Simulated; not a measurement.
Clusters of 8 atoms, binary: PBE0-D4/def2-TZVPD single points on relaxed structures, gas phase. Each cluster is the lowest isomer that a short search found in that spin, judged at the geometry's level, and lower ones may exist. Core potentials for Te, no spin–orbit coupling. HOMO and LUMO are taken over both spins. Binding counts from free atoms in the multiplicity of their measured ground term, without zero-point energy. Singlets are spin-restricted. The spins of the ions were chosen, not always searched. A dash marks a value that wasn't run or was left out as unsound. The structures are stationary points that may keep the symmetry of their start. Remarks come from the PBE and PBE0 runs and from stability tests at other levels; not every state was tested. A HOMO above zero means that the electron is unbound at that level and held by the basis, or that self-interaction error raises the level; the energy of removing that electron tells which. HOMO above LUMO (over both spins in singlets and doublets, within one spin in higher multiplets; at PBE or PBE0), or a gap under 0.15 eV within one spin, warns that the state may not be the lowest or that an electron is smeared out.

Estimate the order by gap (eV), lowest first.
A. SiB7 (doublet; reduced ion singlet)
B. Si5Ge3 (singlet)
C. Si3C5 (singlet)
D. Si5Te3 (singlet)
E. BC7 (doublet; reduced ion singlet)

A (2.40), B (2.71), E (2.79), D (2.92), C (3.69).

In full:

| species | atoms | state | geometry | HOMO (eV) | LUMO (eV) | gap (eV) | vertical EA (eV) | binding per atom (eV) | lowest of the spins relaxed | point group (within 0.1 Å) | remarks |
| --- | --- | --- | --- | --- | --- | --- | --- | --- | --- | --- | --- |
| Si4C4⁻ | 8 | doublet | r2SCAN-D4/def2-SVPD | -1.71 | – | – | – | – | – | – | – |
| Si3C5 | 8 | singlet | PBE-D4/def2-SVP | -6.07 | -2.38 | 3.69 | 1.06 | 5.17 | – | C2v | HOMO above zero (-1 doublet), gap within one spin near zero at PBE or PBE0 (triplet) |
| BC7 | 8 | doublet; reduced ion singlet | PBE-D4/def2-SVP | -6.66 | -3.87 | 2.79 | 2.17 | 5.84 | – | Cs | HOMO above zero (-1 singlet) |
| Si5Te3 | 8 | singlet | PBE-D4/def2-SVP | -5.80 | -2.88 | 2.92 | 1.66 | 3.21 | – | Cs | HOMO above zero (-1 doublet) |
| SiB7 | 8 | doublet; reduced ion singlet | PBE-D4/def2-SVP | -6.67 | -4.26 | 2.40 | 2.77 | 4.52 | – | Cs | – |
| Si5Ge3 | 8 | singlet | r2SCAN-D4/def2-SVP | -5.78 | -3.07 | 2.71 | – | 3.46 | – | – | HOMO above zero (-1 doublet) |
| As3P5⁻ | 8 | doublet | PBE-D4/def2-SVP | -1.03 | – | – | – | – | doublet, of doublet/quartet | – | – |

The gap (eV) runs from 2.40 (SiB7) to 3.69 (Si3C5). The vertical EA (eV) runs from 1.06 (Si3C5) to 2.77 (SiB7).

Wall times with 8 atoms in the input, where recorded: PBE0-D4/def2-TZVP single point (5 runs), 8 to 27 s each; PBE-D4/def2-SVP relaxation (5 runs), 5.5 s to 2.1 min each; PBE0-D4/def2-TZVPD single point (13 runs), 5 s to 1.7 min each; r2SCAN-D4/def2-SVP relaxation, 43 s; r2SCAN-D4/def2-SVPD relaxation, 2.7 min. They ran on 4 threads of various Arm Neoverse and Intel Xeon processors. Launch command of the longest: `dft run in.yaml --threads 4 --pin off --events-out ev --progress --plain --max-ram 4787MiB`. This isn't a like-for-like benchmark. The hosts were shared, and the program was a development build.
